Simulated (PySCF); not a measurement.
A species of formula C9H12O has this rotational fingerprint, computed with PBE0-D3(BJ)/def2-SVP geometry optimisation, gas phase (PySCF 2.14.0):

```
Rotational constants : A = 3889, B = 610.1, C = 556.2 MHz
Dipole components    : |μa| = 0.27 D, |μb| = 1.04 D, |μc| = 0.24 D
Inertial defect      : -49.75 u·Å²
κ                    : -0.97
```

Problem. Which candidate fits, each taken in the one conformer that was computed?
A. `[CH3:1][C@H:2]1[CH2:3][C:4](=[O:5])[CH:6]=[C:7]1[CH:8]1[CH2:9][CH2:10]1` with C6–C7–C8–C9 40°
B. `[CH3:1][CH:2]([CH3:3])[O:4][c:5]1[cH:6][cH:7][cH:8][cH:9][cH:10]1` with C1–C2–O4–C5 78°, C2–O4–C5–C6 -177° (isopropoxybenzene)
C. `[CH3:1][O:2][CH2:3][CH2:4][c:5]1[cH:6][cH:7][cH:8][cH:9][cH:10]1` with C1–O2–C3–C4 -77°, O2–C3–C4–C5 -177°, C3–C4–C5–C6 91°
D. `[O:1]=[CH:2]/[C:3]1=[CH:4]/[CH2:5][CH2:6]/[CH:7]=[CH:8]\[CH2:9][CH2:10]1` with O1–C2–C3–C4 178°, C3–C4–C5–C6 15°, C4–C5–C6–C7 62°, C5–C6–C7–C8 -83°, C7–C8–C9–C10 15°
E. `[CH3:1][O:2][c:3]1[cH:4][c:5]([CH3:6])[cH:7][c:8]([CH3:9])[cH:10]1` with C1–O2–C3–C4 1° (3,5-dimethylanisole)
F. `[CH3:1][CH2:2][O:3][C@H:4]1[C@H:5]2[CH:6]=[CH:7][C@@H:8]1[CH:9]=[CH:10]2` with C1–C2–O3–C4 175°, C2–O3–C4–C5 75°

Solution. C. It is COCCc1ccccc1, a near-prolate asymmetric top, point group C1. The candidates at the same level (rigid rotor, commonest isotopes):

```json
{"SMILES": "CC(C)Oc1ccccc1", "A (MHz)": "3311", "B (MHz)": "770.3", "C (MHz)": "681.9", "μa (D)": "1.11", "μb (D)": "0.97", "μc (D)": "0.16", "Δ (u·Å²)": "-67.56", "point group": "C1", "rotor": "near-prolate asymmetric top"}
{"SMILES": "O=C/C1=C/CC/C=C\\CC1", "A (MHz)": "2159", "B (MHz)": "1055", "C (MHz)": "792.9", "μa (D)": "2.91", "μb (D)": "1.61", "μc (D)": "0.00", "Δ (u·Å²)": "-75.65", "point group": "C1", "rotor": "asymmetric top"}
{"SMILES": "CCO[C@H]1[C@H]2C=C[C@@H]1C=C2", "A (MHz)": "3033", "B (MHz)": "910.2", "C (MHz)": "883.9", "μa (D)": "0.24", "μb (D)": "0.87", "μc (D)": "0.48", "Δ (u·Å²)": "-150.12", "point group": "C1", "rotor": "near-prolate asymmetric top"}
{"SMILES": "COCCc1ccccc1", "A (MHz)": "3889", "B (MHz)": "610.1", "C (MHz)": "556.2", "μa (D)": "0.27", "μb (D)": "1.04", "μc (D)": "0.24", "Δ (u·Å²)": "-49.75", "point group": "C1", "rotor": "near-prolate asymmetric top"}
{"SMILES": "COc1cc(C)cc(C)c1", "A (MHz)": "1741", "B (MHz)": "1098", "C (MHz)": "682.3", "μa (D)": "0.55", "μb (D)": "1.06", "μc (D)": "0.04", "Δ (u·Å²)": "-9.63", "point group": "–", "rotor": "asymmetric top"}
{"SMILES": "C[C@H]1CC(=O)C=C1C1CC1", "A (MHz)": "2104", "B (MHz)": "986.6", "C (MHz)": "741.6", "μa (D)": "3.70", "μb (D)": "2.61", "μc (D)": "0.67", "Δ (u·Å²)": "-70.99", "point group": "C1", "rotor": "asymmetric top"}
```

`O=C/C1=C/CC/C=C\CC1` has B 73 % too high; `CC(C)Oc1ccccc1` has B 26 % too high; `CCO[C@H]1[C@H]2C=C[C@@H]1C=C2` has C 59 % too high; `COc1cc(C)cc(C)c1` has B 80 % too high; `C[C@H]1CC(=O)C=C1C1CC1` has B 62 % too high. No structure here is proved a minimum.

Timing: 6 timed runs behind this (PBE0-D3(BJ)/def2-SVP geometry optimisation; inputs of 22 atoms) took 95 s to 6.1 min of wall time each (median 3.6 min), on one thread of various AMD EPYC and Arm Neoverse processors (where recorded). Some hosts were shared with other jobs.
